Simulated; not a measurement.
Polarisabilities and homonuclear dispersion coefficients (atomic units). All-electron calculation, scalar-relativistic Kohn-Sham, LDA (Slater exchange, VWN5 correlation), spin-polarised, spherical densities, finite nucleus; open shells are filled with parallel spins first (spin-orbit coupling, left out, can overturn this in heavy ions); Fermi nuclear charge, rms radius of each element as measured or else 0.836 A^(1/3) + 0.57 fm. Program: a radial shooting solver on a logarithmic mesh with Libxc functionals. Response by self-consistent Sternheimer equations with the Hartree and adiabatic LDA kernel, the relativistic mass of each level held fixed and spin-orbit coupling left out. For heavy and open-shell atoms this level of theory can miss by tens of per cent. "Uncoupled" leaves out the induced potential. Quadrupole and octupole values are given only where no p, d or f shell is open.

| species | configuration | alpha1 (bohr^3) | alpha1, uncoupled | C6 | recommended alpha1 |
|---|---|---|---|---|---|
| Pm2+ | [Xe] 4f5 | 11.45 | 26.46 | 61.89 | - |
| Bi2+ | [Hg] 6p1 | 15.49 | 26.49 | 114.5 | - |
| Mn3+ | [Ar] 3d4 | 2.081 | 2.619 | 5.209 | - |
| Ti | [Ar] 3d2 4s2 | 95.62 | 182.1 | 1076 | 87 +/- 10 |
| Bh | [Rn] 5f14 6d5 7s2 | 51.91 | 108.3 | 663.6 | 38 +/- 4 |
| As+ | [Ar] 3d10 4s2 4p2 | 16.42 | 25.26 | 99.30 | - |

Recommended values: Schwerdtfeger and Nagle, table of static dipole polarisabilities (2023 update), measured or computed.

Timing: 6 timed runs behind this took 0.56 to 3.4 s of wall time each (median 1.5 s), on one thread (processor not recorded).
